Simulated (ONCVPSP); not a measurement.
# What one change does to a pseudopotential (plutonium, ONCV)

Pu (Z = 94), optimised norm-conserving Vanderbilt (ONCV), made with ONCVPSP 4.0.1 (PBE, scalar-relativistic). Core [Xe] 4f14 5d10, reference 5f6 6s2 6p6 7s1 (charge +1). Waves: 6s+7s: rc 2.35 bohr, ncon 4, nbas 8, qcut 6.6 1/bohr, 2 projectors; 6p: rc 1.70 bohr, ncon 4, nbas 7, qcut 4.3 1/bohr, 2 projectors, debl 3.1 Ha; d scattering state at 0.07 Ha: rc 2.05 bohr, ncon 4, nbas 7, qcut 5.3 1/bohr, 3 projectors, debl 2.2 Ha; 5f: rc 1.90 bohr, ncon 4, nbas 9, qcut 10.1 1/bohr, 1 projector. Local part: polynomial inside 1.10 bohr (lpopt 5, dvloc0 0 Ha). Core correction: none.

In the d channel the program set the typed energies aside and used 0.050, 2.250, 4.450 Ha.

All-electron outer shells of the reference configuration (PBE, scalar-relativistic, ld1.x):

| shell | level (eV) | outermost node (bohr) | outermost maximum (bohr) |
| --- | --- | --- | --- |
| 6s | -55.22 | 0.75 | 1.29 |
| 6p | -28.59 | 0.85 | 1.56 |
| 7s | -8.93 | 1.69 | 3.30 |
| 5f | -8.11 | 0.42 | 0.99 |

Change: functional PBEsol.

Cutoffs: the cutoffs (Ha) at which the residual kinetic energy of the hardest occupied pseudo-wave falls to 1 and 0.1 mHa per electron; they do not see the model core or the augmentation charge, which bear on the density cutoff. Errors are all-electron minus pseudo energies relative to the spin-unpolarised reference configuration.

Task: How do hardness, ghosts and transferability respond?

Result: The potential gets neither clearly harder nor softer (41 Ha and 50 Ha → 41 Ha and 50 Ha); both files keep a bound ghost (p, s); the errors of the 4 common tests hardly move.

```csv
quantity,base,changed
"cutoff, loose",41 Ha,41 Ha
"cutoff, tight",50 Ha,50 Ha
loose cutoff by channel,"s 13 Ha, p 41 Ha, f 37 Ha","s 13 Ha, p 41 Ha, f 37 Ha"
bound ghosts,"s, p","s, p"
GHOST(+) flags under 300 eV,d at 142.1 eV,d at 142.6 eV
"error for 5f6 6s2 6p6 7s2, meV [ΔE -6.33 → -6.36 eV]",+4.8,+5.0
"error for 5f6 6s2 6p6 7s0, meV [ΔE 11.72 → 11.65 eV]",-7.3,-7.6
"error for 5f5 6s2 6p6 7s0, meV [ΔE 33.38 → 33.34 eV]",+39,+37
"error for 5f6 6s2 6p6 7s1 7p1, meV [ΔE -3.32 → -3.31 eV]",+1.3,+1.1
s: phases at 2.38 bohr within 0.05 rad from the reference energy up to (Ha; the scan ends near 5),4.5,4.5
p: phases at 1.72 bohr within 0.05 rad from the reference energy up to (Ha; the scan ends near 5),to the end of the scan,to the end of the scan
d: phases at 2.09 bohr within 0.05 rad from the reference energy up to (Ha; the scan ends near 5),5.0,5.0
f: phases at 1.93 bohr within 0.05 rad from the reference energy up to (Ha; the scan ends near 5),1.3,1.3
```

 A true bound ghost makes a file unfit for plane-wave use even where its test errors are small: the radial tests pick states by their node count and pass the ghost by.

The phases are scanned on a grid, which can step over a narrow ghost, so a range of agreement may be shorter than given.

Timing: of two timed runs behind this, the shorter needed 8.4 s of wall time and the longer 8.6 s, on one thread (processor not recorded).
